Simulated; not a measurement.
All-electron atom: the dubnium ion Db4+ in [Rn] 5f14 6d0.75 6f0.25 (fractional occupations, a model configuration). Calculated with a radial shooting solver on a logarithmic mesh with Libxc functionals: Dirac Kohn-Sham, PBEsol, spin-unpolarised, spherical densities, point nucleus; open shells are shared between the two j in proportion to 2j + 1.

Normalised radial functions P(r) = r R(r) (large component), r in bohr:

r	5f5/2	6d3/2	6d5/2
0.0007735	0.0000	0.0000	0.0000
0.001065	0.0000	0.0001	0.0000
0.001479	0.0000	0.0001	0.0000
0.002036	0.0000	0.0003	0.0001
0.002804	0.0000	0.0005	0.0002
0.003862	0.0000	0.0010	0.0004
0.005318	0.0000	0.0021	0.0010
0.007383	0.0002	0.0044	0.0025
0.01017	0.0005	0.0090	0.0058
0.014	0.0013	0.0182	0.0128
0.01928	0.0039	0.0357	0.0270
0.02655	0.0110	0.0659	0.0532
0.03686	0.0300	0.1126	0.0964
0.05076	0.0745	0.1647	0.1490
0.0699	0.1670	0.1909	0.1840
0.09627	0.3255	0.1357	0.1470
0.1326	0.5243	-0.0317	-0.0023
0.184	0.6406	-0.2262	-0.2006
0.2534	0.4647	-0.2207	-0.2305
0.349	-0.0853	0.0726	0.0274
0.4806	-0.7718	0.3711	0.3405
0.6619	-1.1529	0.2642	0.2963
0.9115	-1.0465	-0.2311	-0.1525
1.265	-0.6647	-0.7090	-0.6448
1.743	-0.3119	-0.8240	-0.8140
2.4	-0.1015	-0.5948	-0.6271
3.305	-0.0202	-0.2683	-0.3027
4.551	-0.0020	-0.0669	-0.0816
6.318	-0.0001	-0.0070	-0.0094
8.7	0.0000	-0.0002	-0.0004
11.98	0.0000	0.0000	0.0000

5f5/2: eigenvalue -65.803 eV, 1 radial node at r = 0.335 bohr, <r> = 0.881 bohr, 90 % of the charge inside 1.37 bohr. 6d3/2: eigenvalue -40.113 eV, 3 radial nodes at r = 0.126, 0.328, 0.797 bohr, <r> = 1.89 bohr, 90 % of the charge inside 2.77 bohr. 6d5/2: eigenvalue -38.167 eV, 3 radial nodes at r = 0.132, 0.340, 0.831 bohr, <r> = 1.98 bohr, 90 % of the charge inside 2.90 bohr.

Cost: the run behind this took 0.33 s of wall time on one thread of Arm Neoverse N1. The host was shared with other jobs.
